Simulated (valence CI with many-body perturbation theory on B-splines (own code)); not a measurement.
# Ac⁵⁷⁺: calculated level list

Computed by configuration interaction combined with many-body perturbation theory (CI+MBPT): four valence electrons over a frozen Dirac-Fock core [Ar] 3d10, radial functions for each j: 11 s, 11 p, 10 d, 8 f, 5 g, 2 h, with the one-electron correlation potential Σ1, the two-electron term Σ2, the three-electron term Σ3, Breit, model QED; selected CI, second order for the rest, scaled by the run's own slope (own B-spline code, finite nucleus).

The last digits are not significant, and no measured levels were compared; by estimate large intervals hold to a few tenths of a per cent, small ones and those within an open d or f shell to about a per cent. Among the levels kept, up to 450 cm⁻¹ of a level comes from second order outside the variational space, and about a tenth of that is noise between levels of different J, which matters for small intervals.

Levels 46 to 90 of 182, with energies above the lowest level, (4s^2 4p1/2^2) J=0. "Leading %" is the weight of the configuration and term that name the level; weights of strongly mixed levels are sums over their largest components and can fall short. In the jj column 3d3/2^4 stands for four electrons in 3d with j = 3/2. Lifetimes count E1, E2, E3, M1 and M2 decay at the calculated energies, and are blank where another channel may lead or the interval is too uncertain; long ones can be off by a factor of two.

| No. | Configuration | Term | J | E (× 10³ cm⁻¹) | Leading % | Second component | Lifetime | Leading jj |
| --- | --- | --- | --- | --- | --- | --- | --- | --- |
| 46 | 4s4p²4d | ³G | 3 | 7069.7 | 41 | 20 % 4s4p²4d ³F | 284 fs | 4s 4p1/2 4p3/2 4d3/2 (96 %) |
| 47 | 4s4p²4d | ³D | 1 | 7191.0 | 45 | 20 % 4s4p²4d ³P | 139 fs | 4s 4p1/2 4p3/2 4d3/2 (93 %) |
| 48 | 4s4p²4f | ³F° | 2 | 7192.0 | 43 | 34 % 4s4p²4f ⁵G° | 1.40 ps | 4s 4p1/2^2 4f5/2 (99 %) |
| 49 | 4s4p²4f | ³F° | 3 | 7202.7 | 29 | 15 % 4s4p²4f ⁵G° | 1.86 ps | 4s 4p1/2^2 4f5/2 (96 %) |
| 50 | 4s4p²4d | ⁵D | 4 | 7214.8 | 47 | 34 % 4s4p²4d ⁵F | 66.3 ps | 4s 4p1/2 4p3/2 4d5/2 (99 %) |
| 51 | 4s4p²4d | ³P | 0 | 7227.5 | 73 | 13 % 4s4p²4d ¹S | 153 fs | 4s 4p1/2 4p3/2 4d3/2 (85 %) |
| 52 | 4s4p²4d | ³F | 2 | 7227.7 | 34 | 18 % 4s4p²4d ¹D | 131 fs | 4s 4p1/2 4p3/2 4d3/2 (89 %) |
| 53 | 4s4p²4d | ³G | 5 | 7323.0 | 61 | 38 % 4s4p²4d ⁵F | 37.2 ps | 4s 4p1/2 4p3/2 4d5/2 (99 %) |
| 54 | 4s4p²4d | ³P | 2 | 7331.2 | 37 | 16 % 4s4p²4d ⁵P | 1.12 ps | 4s 4p1/2 4p3/2 4d5/2 (97 %) |
| 55 | 4s4p²4f | ³F° | 4 | 7337.4 | 38 | 19 % 4s4p²4f ⁵D° | 2.81 ps | 4s 4p1/2^2 4f7/2 (99 %) |
| 56 | 4s4p²4f | ³G° | 3 | 7373.5 | 26 | 22 % 4s4p²4f ¹F° | 2.51 ps | 4s 4p1/2^2 4f7/2 (96 %) |
| 57 | 4s4p²4d | ³F | 3 | 7389.8 | 42 | 17 % 4s4p²4d ⁵P | 1.03 ps | 4s 4p1/2 4p3/2 4d5/2 (95 %) |
| 58 | 4s4p³ | ³P° | 2 | 7424.8 | 50 | 18 % 4s4p³ ⁵S° | 389 fs | 4s 4p3/2^3 (98 %) |
| 59 | 4s4p²4d | ³D | 3 | 7436.1 | 61 | 11 % 4s4p²4d ³F | 761 fs | 4s 4p1/2 4p3/2 4d5/2 (96 %) |
| 60 | 4s4p²4d | ³P | 1 | 7441.2 | 40 | 27 % 4s4p²4d ³D | 942 fs | 4s 4p1/2 4p3/2 4d5/2 (90 %) |
| 61 | 4s4p²4d | ¹G | 4 | 7461.1 | 42 | 34 % 4s4p²4d ³F | 1.32 ps | 4s 4p1/2 4p3/2 4d5/2 (94 %) |
| 62 | 4s4p²4d | ¹D | 2 | 7466.2 | 35 | 15 % 4s4p²4d ³F | 894 fs | 4s 4p1/2 4p3/2 4d5/2 (92 %) |
| 63 | 4s4p²4d | ³D | 3 | 7511.7 | 41 | 26 % 4s4p²4d ³F | 330 fs | 4s 4p1/2 4p3/2 4d5/2 (97 %) |
| 64 | 4s4p²4d | ³F | 4 | 7527.7 | 53 | 30 % 4s4p²4d ³G | 459 fs | 4s 4p1/2 4p3/2 4d5/2 (94 %) |
| 65 | 4s4p²4d | ³D | 1 | 7538.5 | 40 | 26 % 4s4p²4d ¹P | 626 fs | 4s 4p1/2 4p3/2 4d5/2 (96 %) |
| 66 | 4s4p³ | ¹P° | 1 | 7586.4 | 36 | 24 % 4s4p³ ³S° | 177 fs | 4s 4p3/2^3 (98 %) |
| 67 | 4s4p²4d | ³P | 1 | 7600.8 | 29 | 29 % 4s4p²4d ³S | 525 fs | 4s 4p1/2 4p3/2 4d5/2 (96 %) |
| 68 | 4s4p²4d | ³P | 0 | 7607.3 | 49 | 42 % 4s4p²4d ¹S | 637 fs | 4s 4p1/2 4p3/2 4d5/2 (91 %) |
| 69 | 4s4p²4d | ³D | 2 | 7613.9 | 42 | 23 % 4s4p²4d ¹D | 370 fs | 4s 4p1/2 4p3/2 4d5/2 (94 %) |
| 70 | 4s4p²4d | ¹F | 3 | 7627.1 | 44 | 26 % 4s4p²4d ³F | 328 fs | 4s 4p1/2 4p3/2 4d5/2 (94 %) |
| 71 | 4s4p²4d | ³P | 2 | 7648.6 | 41 | 17 % 4s4p²4d ³F | 264 fs | 4s 4p1/2 4p3/2 4d5/2 (93 %) |
| 72 | 4s²4d² | ³F | 2 | 7706.9 | 64 | 22 % 4s²4d² ¹D | 105 fs | 4s^2 4d3/2^2 (89 %) |
| 73 | 4s²4d² | ³P | 0 | 7798.8 | 62 | 28 % 4s²4d² ¹S | 105 fs | 4s^2 4d3/2^2 (89 %) |
| 74 | 4s²4d² | ³F | 3 | 8075.8 | 69 | 12 % 4s²4p4f ³F | 255 fs | 4s^2 4d3/2 4d5/2 (69 %) |
| 75 | 4s²4d² | ¹G | 4 | 8090.2 | 49 | 19 % 4s²4p4f ³G | 296 fs | 4s^2 4d3/2 4d5/2 (61 %) |
| 76 | 4s²4d² | ³P | 2 | 8126.4 | 35 | 24 % 4s²4d² ¹D | 216 fs | 4s^2 4d3/2 4d5/2 (75 %) |
| 77 | 4p³4d | ³F° | 2 | 8128.1 | 29 | 22 % 4p³4d ³D° | 866 fs | 4p1/2^2 4p3/2 4d3/2 (92 %) |
| 78 | 4s²4d² | ³P | 1 | 8160.7 | 93 |  | 183 fs | 4s^2 4d3/2 4d5/2 (93 %) |
| 79 | 4p³4d | ³P° | 0 | 8164.7 | 60 | 23 % 4p³4d ⁵D° | 730 fs | 4p1/2^2 4p3/2 4d3/2 (94 %) |
| 80 | 4s²4p4f | ³F | 3 | 8187.3 | 30 | 24 % 4s²4p4f ¹F | 482 fs | 4s^2 4p3/2 4f5/2 (70 %) |
| 81 | 4p³4d | ³D° | 1 | 8191.2 | 33 | 27 % 4p³4d ³P° | 589 fs | 4p1/2^2 4p3/2 4d3/2 (95 %) |
| 82 | 4p³4d | ³F° | 3 | 8204.8 | 27 | 20 % 4p³4d ³G° | 468 fs | 4p1/2^2 4p3/2 4d3/2 (93 %) |
| 83 | 4s²4p4f | ³D | 2 | 8215.6 | 40 | 37 % 4s²4p4f ³F | 722 fs | 4s^2 4p3/2 4f5/2 (80 %) |
| 84 | 4s²4p4f | ³D | 1 | 8229.1 | 97 |  | 1.91 ps | 4s^2 4p3/2 4f5/2 (97 %) |
| 85 | 4s²4p4f | ³F | 4 | 8254.9 | 53 | 30 % 4s²4p4f ³G | 829 fs | 4s^2 4p3/2 4f7/2 (52 %) |
| 86 | 4s²4p4f | ³D | 3 | 8318.3 | 43 | 33 % 4s²4p4f ¹F | 2.44 ps | 4s^2 4p3/2 4f7/2 (95 %) |
| 87 | 4s²4p4f | ³G | 5 | 8318.8 | 98 |  | 2.11 ps | 4s^2 4p3/2 4f7/2 (98 %) |
| 88 | 4s²4p4f | ¹G | 4 | 8336.4 | 42 | 35 % 4s²4d² ³F | 680 fs | 4s^2 4p3/2 4f5/2 (30 %) |
| 89 | 4s²4p4f | ¹D | 2 | 8393.8 | 51 | 30 % 4s²4p4f ³D | 1.81 ps | 4s^2 4p3/2 4f7/2 (85 %) |
| 90 | 4s4p4d² | ⁵G° | 2 | 8512.5 | 57 | 32 % 4s4p4d² ³F° | 646 fs | 4s 4p1/2 4d3/2^2 (95 %) |

The calculation behind this took 2.3 min of wall time on one thread of Arm Neoverse V2. The host was shared with other jobs.
